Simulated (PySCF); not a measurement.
From computed data to an observable: chemical shift, span and skew from a shielding tensor

SeCl2, SMILES Cl[Se]Cl. Atoms are numbered in the order given.

```xyz
3

Se     0.0000     0.0000     0.6794
Cl     0.0000    -1.6623    -0.6794
Cl     0.0000     1.6623    -0.6794
```
Charge 0, spin multiplicity 1.

Coordinates come from a PBE0-D3(BJ)/def2-TZVP optimisation. The isomer is the one that the SMILES or the coordinates give; other isomers of the formula were not compared.

GIAO shieldings from KT2/pcSseg-2 (PySCF), non-relativistic, no solvent. The symmetric part of the tensor of Se1 has the principal values -619.9, -468.7, 130.4 ppm. The same nucleus in Me2Se has σ = 1704.9 ppm at this level (PySCF, at its B3LYP-D3(BJ)/def2-TZVP geometry). Without spin–orbit terms, shifts of atoms bonded to Cl or Br come out too high.

Task: Work out the isotropic shielding, the ⁷⁷Se shift against Me2Se, the span and the skew.

Result: 
σ(iso) = (σ11 + σ22 + σ33)/3 = -319.4 ppm. δ = σ(ref) − σ(iso) = 1704.9 − (-319.4) = 2024.3 ppm.
Span Ω = σ33 − σ11 = 750.3 ppm. Skew κ = 3(σ(iso) − σ22)/Ω = 0.60. Tumbling in solution averages the tensor to δ; in a static solid the shielding alone would spread this spin-1/2 line over Ω.
